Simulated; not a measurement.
Program: an electronic-structure code. Geometries: PBE0-D4/def2-TZVP. ΔE: electronic, gas phase. CCSD(T)/CBS adds triple-zeta CCSD(T) − MP2 to the extrapolated MP2 energy (def2 sets, frozen cores). This one scheme is used for every species. Functionals use def2-TZVPP. For Se outer-core shells are correlated without core-valence functions, which leaves a few kJ/mol of doubt a bond. Scalar relativity is left out up to krypton. Each species was taken in one conformer, which may not be the lowest.

Reaction (ligand exchange at the Se–C bond): `OC(F)[SeH]` + PH₃ → `P[SeH]` + `OCF`

CCSD(T)/CBS gives -60.4 kJ/mol.

Another level gave -58.8 kJ/mol. Which?
A. RPA@PBE/def2-TZVPP
B. SCS-MP2/def2-TZVPP
C. BHLYP/def2-TZVPP
D. HF/def2-TZVPP

B. SCS-MP2/def2-TZVPP -58.8, RPA@PBE/def2-TZVPP -52.6, BHLYP -64.9, HF/def2-TZVPP -71.0 kJ/mol.

Largest T1 diagnostic among the species: 0.013.

At CCSD(T), def2-SVP lies +11.9 kJ/mol from the extrapolated value and def2-TZVPP +5.6 kJ/mol. From PBE to PBE0 (25 % exact exchange), in def2-TZVPP and without D4, ΔE moves by −5.3 kJ/mol. In def2-TZVPP, CCSD(T) changes the Hartree–Fock value by +16.2 kJ/mol (the triples alone add +2.6 kJ/mol) and MP2 changes it by +12.9 kJ/mol.

CCSD(T)/CBS has its own doubt, a few kJ/mol and more with outer-core shells, so smaller differences from it don't rank the levels.

Wall times of runs on species here (4 to 7 atoms): CCSD(T)/def2-SVP single point (4 runs), 0.2 to 20 s each; PBE0-D4/def2-TZVP vibrational analysis (4 runs), 8.5 s to 5.5 min each. They ran on 2 threads of AMD EPYC 7571 or Intel Xeon Platinum 8259CL (where recorded). Some hosts were shared with other jobs. The program was a development build.
